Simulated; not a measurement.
Reactions of C2H7NSSi (`C=CS[SiH2]N`).

Program: an electronic-structure code. Geometries: PBE0-D4/def2-TZVP. ΔE: electronic, gas phase. CCSD(T)/CBS adds triple-zeta CCSD(T) − MP2 to the extrapolated MP2 energy (def2 sets, frozen cores). This one scheme is used for every species, atoms too. No spin–orbit coupling; open shells (•) take unrestricted orbitals. Spin–orbit coupling would lower the free atoms: a little for C, S, Si. def2 core potentials past Kr. For Te outer-core shells are correlated without core-valence functions, so the limit isn't a true one: a few kJ/mol of doubt a bond, and 10 to 20 or more in all where bonds break to atoms. Each species was taken in one conformer, which may not be the lowest. Close contacts that the SMILES don't draw, and that count in the energies: Cl···B 2.30 Å in `CBC(C)Cl`.

Problem. Order these by ΔE at CCSD(T)/CBS, lowest first. (Estimate.)
A. `C=CS[SiH2]N` + CH₄ → `C=CS[SiH2]C` + NH₃
B. `C=CS[SiH2]N` + `CBC(C)Cl` → `C=CS[SiH2]C` + `CC(Cl)BN`
C. `C=CS[SiH2]N` + `C#C[SiH3]` → `C#C[SiH2]N` + `C=CS[SiH3]`
D. `C=CS[SiH2]N` → 2 C• + 7 H• + N• + S• + Si•
E. `C=CS[SiH2]N` + `O=CC(F)[TeH]` → `N[SiH2]C(F)[TeH]` + `C=CSC=O`
F. `C=CS[SiH2]N` + `C=N` → `C=CN=C` + `N[SiH2]S`
G. `C=CS[SiH2]N` → `[SiH3]C1NCS1`

Solution. B (-73.6 kJ/mol), F (-8.5 kJ/mol), C (+8.2 kJ/mol), E (+42.4 kJ/mol), A (+59.6 kJ/mol), G (+227.6 kJ/mol), D (+4369.9 kJ/mol).

Largest T1 diagnostic: 0.016, for `C=CSC=O`.

Wall-clock times of runs on species here (4 to 13 atoms): PBE0-D4/def2-TZVP relaxation (16 runs), 0.85 s to 1.8 min each on 2 to 4 threads, plus one NVIDIA H100 GPU for one of the runs; PBE0-D4/def2-TZVP vibrational analysis (13 runs), 1.7 s to 3.6 min each on 2 to 4 threads. They ran on various AMD EPYC, Arm Neoverse and Intel Xeon processors (where recorded). Some hosts and some GPUs were shared with other jobs. The program was a development build.
